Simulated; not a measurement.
The numbers below are computed, except where a source is named.
Species: Md36+. Configuration: [Kr] 4d10 4f14 5s2 5p3. Level of theory: Dirac Kohn-Sham, BLYP, spin-unpolarised, spherical densities, finite nucleus; open shells are shared between the two j in proportion to 2j + 1; Fermi nuclear charge, rms radius 5.89 fm (estimated from 0.836 A^(1/3) + 0.57 fm) (a radial shooting solver on a logarithmic mesh with Libxc functionals).

Radial electron density D(r) = 4 pi r^2 rho(r):

```
   r/bohr * D(r) (the largest magnitude, 199, reaches the edge; | marks zero)
0.0009499 |         *
 0.001237 |             *
 0.001598 |                 *
 0.002081 |                      *
 0.002688 |                            *
   0.0035 |                                   *
 0.004521 |                                        *
 0.005886 |                                            *
 0.007604 |                                             *
 0.009901 |                                           *
  0.01279 |                                        *
  0.01665 |                                       *
  0.02151 |                                          *
  0.02801 |                                                  *
  0.03618 |                                                      *
  0.04712 |                                                  *
  0.06086 |                                            *
  0.07925 |                                               *
   0.1024 |                                                     *
   0.1333 |                                              *
   0.1722 |                                  *
   0.2242 |                                     *
   0.2896 |                                    *
   0.3771 |                     *
   0.4872 |         *
   0.6344 |   *
   0.8195 |*
    1.067 *
    1.378 *
```

D(r) has 4 maxima, at r = 0.00731, 0.0365, 0.104, 0.253 bohr, and minima at 0.0157, 0.0649, 0.185 bohr, inside which lie 2.13, 10.80, 30.55 electrons.

Timing: the calculation behind this needed 0.12 s of wall time on one thread (processor not recorded).
